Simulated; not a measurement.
Species: Ra57+. Configuration: [Ar] 3d10 4s2 4p1 (the NIST ground configuration). All-electron calculation, scalar-relativistic Kohn-Sham, r2SCAN, spin-polarised, spherical densities, finite nucleus; open shells are filled with parallel spins first (spin-orbit coupling, left out, can overturn this in heavy ions); meta-GGA in the generalised Kohn-Sham scheme; Fermi nuclear charge, rms radius 5.7211 fm. Program: a radial shooting solver on a logarithmic mesh with Libxc functionals.

Normalised radial functions P(r) = r R(r), r in bohr:

r          3p down    4s up
0.0007237   0.0107   0.2367
0.0009127   0.0156   0.2774
0.00116     0.0230   0.3249
0.001475    0.0338   0.3774
0.00186     0.0491   0.4319
0.002365    0.0721   0.4902
0.003006    0.1055   0.5466
0.003791    0.1518   0.5937
0.004819    0.2197   0.6261
0.006127    0.3150   0.6301
0.007726    0.4405   0.5923
0.009822    0.6121   0.4936
0.01239     0.8213   0.3261
0.01575     1.0766   0.0717
0.02002     1.3471  -0.2524
0.02525     1.5728  -0.5881
0.03209     1.6818  -0.8698
0.0408      1.5450  -0.9558
0.05145     1.0690  -0.7308
0.06541     0.1804  -0.1375
0.08315    -0.9896   0.6708
0.1049     -2.0788   1.2828
0.1333     -2.7363   1.2543
0.1695     -2.6362   0.3282
0.2137     -1.9267  -1.0424
0.2717     -1.0152  -2.0706
0.3454     -0.3660  -2.0447
0.4356     -0.0884  -1.2598
0.5537     -0.0116  -0.4610
0.7039     -0.0007  -0.0930
0.8877     0.0000  -0.0100

3p down: eigenvalue -7041.1 eV, 1 radial node at r = 0.0681 bohr, <r> = 0.157 bohr, 90 % of the charge inside 0.234 bohr. 4s up: eigenvalue -3879.3 eV, 3 radial nodes at r = 0.0167, 0.0683, 0.180 bohr, <r> = 0.306 bohr, 90 % of the charge inside 0.433 bohr.

Timing: the run behind this took 0.16 s of wall time on one thread (processor not recorded).
